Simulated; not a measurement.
Hs3+, configuration [Rn] 5f14 6d3.75 7s1 7p0.25 (fractional occupations, a model configuration). All-electron calculation, Dirac Kohn-Sham, Wu-Cohen GGA, spin-unpolarised, spherical densities, finite nucleus; open shells are shared between the two j in proportion to 2j + 1; Fermi nuclear charge, rms radius 5.97 fm (estimated from 0.836 A^(1/3) + 0.57 fm). Program: a radial shooting solver on a logarithmic mesh with Libxc functionals.

Unscreened Slater integrals over Kohn-Sham orbitals (eV). Large and small components are both included.

\begin{tabular}{lr}
integral & value \\ \hline
F0(7p3/2,7p3/2) & 7.6591 \\
F2(7p3/2,7p3/2) & 4.2444 \\
F0(7p3/2,7p1/2) & 8.2390 \\
G2(7p3/2,7p1/2) & 4.0243 \\
F0(7p3/2,6d5/2) & 9.0721 \\
F2(7p3/2,6d5/2) & 3.5241 \\
G1(7p3/2,6d5/2) & 1.6437 \\
G3(7p3/2,6d5/2) & 1.3771 \\
F0(7p3/2,7s1/2) & 8.5994 \\
G1(7p3/2,7s1/2) & 4.1946 \\
F0(7p1/2,7p1/2) & 9.0775 \\
F0(7p1/2,6d5/2) & 10.383 \\
G3(7p1/2,6d5/2) & 2.5980 \\
F0(7p1/2,7s1/2) & 9.6332 \\
G1(7p1/2,7s1/2) & 6.5296 \\
F0(6d5/2,6d5/2) & 13.347 \\
F2(6d5/2,6d5/2) & 7.2000 \\
F4(6d5/2,6d5/2) & 4.8469 \\
F0(6d5/2,7s1/2) & 11.415 \\
G2(6d5/2,7s1/2) & 4.2780 \\
F0(7s1/2,7s1/2) & 10.357 \\
\end{tabular}

Cost: the run behind this took 0.19 s of wall time on one thread (processor not recorded).
